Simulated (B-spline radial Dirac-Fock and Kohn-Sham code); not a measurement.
How the binding energies of Am⁶⁴⁺ add up

System: americium as Am⁶⁴⁺, configuration [Ar] 3d10 4s2 4p1; nuclear rms radius 5.9048 fm (A = 243).

The run's input, task.json:

```json
{"items": [{
  "Z": 95,
  "q": 64,
  "cfg": [[1, 0, 2], [2, 0, 2], [2, 1, 6], [3, 0, 2], [3, 1, 6], [3, 2, 10], [4, 0, 2], [4, 1, 1]],
  "A": 243,
  "rrms": 5.9048,
  "do": ["binding"]
}]}
```

Launch: `python xray_run.py task.json out`

Model: multi-electron Dirac-Fock with separately optimised hole states, Breit and Lamb-shift corrections added in first order. Program: a radial B-spline solver. Electron correlation is not included. Energies are counted from the vacuum level.

All terms are in eV, carry their sign (relaxation lowers the binding energy) and add up to the binding energy; ⟨r⟩ is the mean radius of the orbital in the initial state.

```
subshell  −ε (Koopmans)  relaxation    Gaunt  retardation      QED  binding energy  ⟨r⟩ (bohr)
      1s       129988.2      -62.02  -592.90        56.76  -287.70        129102.3       0.013
      2s        28001.0      -22.56   -75.08         6.02   -48.90         27860.4       0.054
   2p1/2        27161.0      -27.85  -124.77        11.47    -4.72         27015.2       0.043
   2p3/2        22640.9      -22.04   -78.32        18.82    -6.68         22552.7       0.054
      3s         9993.6       -4.10   -17.33         1.60   -11.99          9961.8       0.137
   3p1/2         9620.6       -5.07   -27.68         2.27    -1.59          9588.6       0.129
   3p3/2         8513.7       -3.71   -17.35         4.33    -1.99          8495.0       0.146
   3d3/2         7958.5       -5.37   -13.18         1.41     0.70          7942.1       0.126
   3d5/2         7736.3       -4.77    -9.70         1.54     0.16          7723.6       0.131
      4s         4890.8       -0.42    -6.19         0.70    -4.10          4880.8       0.273
      4p         4487.3       -0.38    -7.19         1.44    -0.66          4480.5       0.292
```

For the deepest level, K (1s), the Breit terms make up -0.415 % of the binding energy, QED -0.223 % and orbital relaxation -0.048 %.

Spin-orbit splittings: 2p 4462.5 eV, 3p 1093.6 eV, 3d 218.5 eV.

Going to the tabulated ground configuration of the next ion removes an electron from N2,3 (4p), computed at 4480.5 eV. NIST lists 4733 ± 24 eV as the ionisation energy of this species (theoretical), +252.49 eV from the computed value. Where a p, d or f shell is open in either ion the computed value averages over both j values and all terms, while the table refers to the lowest levels; that difference holds spin-orbit splitting (largest in heavy or highly charged ions), term energies where several electrons share open shells, and correlation, and it can reach 10 % or more.
